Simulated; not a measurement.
The lanthanum ion La+, 56 electrons, occupied as [Kr] 4d10 5s1 5p6 5d2 6p1 (not the ground configuration).

All-electron calculation, Dirac Kohn-Sham, AM05, spin-unpolarised, spherical densities, finite nucleus; open shells fill j = l - 1/2 first; Fermi nuclear charge, rms radius 4.855 fm. Program: a radial shooting solver on a logarithmic mesh with Libxc functionals.

Energy parts (hartree):
part                       energy
total                  -8489.2955
kinetic                 9082.0743
electron-nucleus      -20638.4682
Hartree                 3264.3824
exchange-correlation    -197.2839

Orbitals (lengths in bohr, moments of r in powers of bohr; r(max) is where P^2 peaks):
orbital,occ.,eigenvalue (hartree),r(max),<1/r>,small-component weight
1s1/2,2,-1421.793,0.01609,61.97,4.44e-02
2s1/2,2,-226.6228,0.09116,14.58,9.60e-03
2p1/2,2,-213.8211,0.06952,14.57,9.65e-03
2p3/2,4,-198.6622,0.07469,13.24,9.08e-03
3s1/2,2,-48.76993,0.2609,5.247,2.92e-03
3p1/2,2,-43.36569,0.2474,5.163,2.86e-03
3p3/2,4,-40.41175,0.2587,4.834,2.71e-03
3d3/2,4,-30.92277,0.2081,4.699,2.59e-03
3d5/2,6,-30.29012,0.2113,4.615,2.55e-03
4s1/2,2,-10.14900,0.6087,2.173,8.98e-04
4p1/2,2,-8.15955,0.6190,2.070,8.34e-04
4p3/2,4,-7.52708,0.6434,1.962,7.84e-04
4d3/2,4,-4.25994,0.6673,1.745,6.43e-04
4d5/2,6,-4.14990,0.6753,1.719,6.30e-04
5s1/2,1,-1.76433,1.400,0.8666,2.07e-04
5p1/2,2,-1.21064,1.526,0.7704,1.68e-04
5p3/2,4,-1.11228,1.590,0.7329,1.55e-04
5d3/2,2,-0.38438,2.075,0.5087,7.82e-05
5d5/2,0,-0.37491,2.105,0.5003,7.59e-05
6p1/2,1,-0.22970,4.193,0.2668,2.42e-05
6p3/2,0,-0.21826,4.369,0.2561,2.25e-05

The highest occupied level is 6p1/2 at -6.251 eV. The configuration is held as typed, so some empty levels lie below it. The density falls to 0.001 e/bohr^3 at r = 5.00 bohr. The electron density at the nucleus is 3.505e+05 e/bohr^3.

The run behind this needed 0.18 s of wall time on one thread (processor not recorded).
